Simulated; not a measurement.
Consider the formal exchange of groups at the Si–B bond: `[F][GeH]1[CH2][B]1[SiH3]` + `CBCC` → `CCBC[SiH3]` + `[F][GeH]1[BH][CH2]1`.

Calculated with an electronic-structure code (gas phase, PBE0-D4/def2-TZVP geometries, no zero-point term in ΔE). CBS: MP2 limit from def2 TZ/QZ plus the TZ coupled-cluster correction, frozen cores. Functionals use def2-TZVPP. For Ge outer-core shells are correlated without core-valence functions, which leaves a few kJ/mol of doubt a bond. Scalar relativity is left out up to krypton. One conformer a species, not always the lowest.

`[F][GeH]1[CH2][B]1[SiH3]`:

Cartesian coordinates in Å:
```
F -2.823 -0.554 0.524
Ge -1.533 -0.766 -0.624
C 0.149 0.718 -1.369
B 0.301 -0.176 -0.230
Si 1.289 -0.158 1.495
H -2.287 -0.801 -1.969
H -0.367 0.520 -2.312
H 0.598 1.712 -1.371
H 0.358 -0.189 2.657
H 2.165 -1.359 1.590
H 2.150 1.052 1.610
```

`CBCC`:

```xyz
13

C    -0.448   -1.038   -1.336
B    -0.955   -0.546    0.052
C    -0.193    0.441    0.991
C     1.166    0.968    0.553
H    -1.032   -0.482   -2.087
H    -0.683   -2.089   -1.523
H     0.607   -0.854   -1.549
H    -2.037   -0.924    0.424
H    -0.119   -0.062    1.968
H    -0.883    1.272    1.205
H     1.881    0.154    0.405
H     1.598    1.650    1.290
H     1.098    1.510   -0.393
```

`CCBC[SiH3]`:

```xyz
16

C    -2.437    0.133    0.112
C    -1.093    0.366    0.794
B     0.089    0.821   -0.117
C     1.562    0.486    0.205
Si    1.999   -1.092   -0.734
H    -3.233   -0.073    0.832
H    -2.735    1.004   -0.477
H    -2.389   -0.718   -0.572
H    -0.816   -0.488    1.423
H    -1.190    1.208    1.504
H    -0.155    1.447   -1.117
H     2.280    1.232   -0.149
H     1.750    0.257    1.260
H     1.864   -0.892   -2.201
H     1.102   -2.207   -0.328
H     3.401   -1.485   -0.435
```

`[F][GeH]1[BH][CH2]1`:

Z-matrix (Å, degrees):
```
Ge
B 1 1.961
C 1 2.369 2 37.8
F 1 1.741 2 122.7 3 117.9
H 1 1.540 2 129.3 3 -30.9
H 2 1.185 1 129.5 3 -151.2
H 3 1.090 1 150.0 2 95.4
H 3 1.091 1 79.6 2 -149.7
```

```csv
species,r2SCAN energy (Eh)
`[F][GeH]1[CH2][B]1[SiH3]`,-2532.83692
`CBCC`,-144.53555
`CCBC[SiH3]`,-435.21517
`[F][GeH]1[BH][CH2]1`,-2242.15971
```

Q: Work out ΔE.

A: ΔE = (-435.21517) + (-2242.15971) − (-2532.83692) − (-144.53555) = -0.00241 Eh = -1.5 kcal/mol. CCSD(T)/CBS gives -2.0 kcal/mol.

Largest T1 diagnostic among the species: 0.014.

Leaving LDA and LC-ωPBE aside and taking each functional with its dispersion term where it has one, the values, not all of them listed here, spread over 2.7 kcal/mol, from ωB97M-V to PBE-D4. From BLYP to BHLYP (50 % exact exchange), in def2-TZVPP and without D4, ΔE moves by −1.2 kcal/mol. At CCSD(T), def2-SVP lies +1.5 kcal/mol from the extrapolated value and def2-TZVPP +0.2 kcal/mol.

Wall times of runs on species here (8 to 16 atoms): PBE-D4/def2-TZVPP single point (4 runs), 2.5 to 3.9 s each; PBE0-D4/def2-TZVPP single point (4 runs), 2.8 to 4.6 s each; CCSD(T)/def2-SVP single point (4 runs), 4.2 to 12 s each; wB97M-V/def2-TZVPP single point (4 runs), 11 to 19 s each; PBE0-D4/def2-TZVP relaxation (4 runs), 30 to 47 s each; CCSD(T)/def2-TZVPP single point (4 runs), 87 s to 23 min each. They ran on 2 to 4 threads of Arm Neoverse V1 or Arm Neoverse V2 (where recorded). Some hosts were shared with other jobs. The program was a development build.
